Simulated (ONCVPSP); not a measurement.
Pseudopotential generation for uranium (U): ONCV, PBEsol, fully relativistic.

```
Element                 : uranium (U)
Generator               : ONCVPSP 4.0.1
Type                    : optimised norm-conserving Vanderbilt (ONCV)
Functional              : PBEsol
Relativity              : fully relativistic
Frozen core             : [Xe] 4f14 5d10
Valence charge          : 14
Reference configuration : 5f3 6s2 6p6 6d2 7s1
Partial waves           : 6s+7s: rc 2.20 bohr, ncon 4, nbas 8, qcut 5.2 1/bohr, 2 projectors; 6p: rc 2.50 bohr, ncon 4, nbas 9, qcut 5.7 1/bohr, 1 projector; 6d: rc 4.00 bohr, ncon 4, nbas 9, qcut 4.2 1/bohr, 2 projectors, debl 3.9 Ha; 5f: rc 2.05 bohr, ncon 4, nbas 9, qcut 5.2 1/bohr, 2 projectors, debl 0.7 Ha
Local potential         : polynomial inside 1.50 bohr (lpopt 4, dvloc0 1 Ha)
Core correction         : Teter function, fcfact 2.25, rcfact 1.65
```

Open shells are filled in proportion to 2j + 1.

Poles of the logarithmic derivatives, all-electron (AE) and pseudo (PS). s: poles at -1.4, 4.4 (AE) and -1.4, 3.1, 4.6 (PS) Ha. p3/2: poles at -0.3, 4.2 (AE) and -0.3, 1.7 (PS) Ha. p1/2: poles at -0.8, 3.4 (AE) and -0.8, 1.7 (PS) Ha. d5/2: poles at 0.1, 1.5, 3.8 (AE) and 0.1, 1.6, 3.8 (PS) Ha. d3/2: poles at 0.1, 1.5, 3.7 (AE) and 0.1, 1.6, 3.7 (PS) Ha. f7/2: poles at 0.3 (AE) and 0.3, 5.0 (PS) Ha. f5/2: poles at 0.2 (AE) and 0.2, 4.9 (PS) Ha. Test radii: s 2.24, p3/2 2.53, p1/2 2.53, d5/2 4.07, d3/2 4.07, f7/2 2.08, f5/2 2.08 bohr.

- Cutoffs needed: 82 Ha and 105 Ha (the cutoffs (Ha) at which the residual kinetic energy of the hardest occupied pseudo-wave falls to 1 and 0.1 mHa per electron)
- Ghost test: no bound ghost flagged; GHOST(+) flagged for s at 87.6 eV, d3/2 at 194.5 eV
- Largest excitation error: +85 meV (all-electron minus pseudo) for 5f3 6s2 6p6 6d0 7s2 7p1, out of 4 test configurations
- rms error of d²Exc/dni dnj: 6.96 mHa without and 3.42 mHa with the model core

The ONCVPSP run behind this took 8.8 s (wall time) on one thread (processor not recorded).
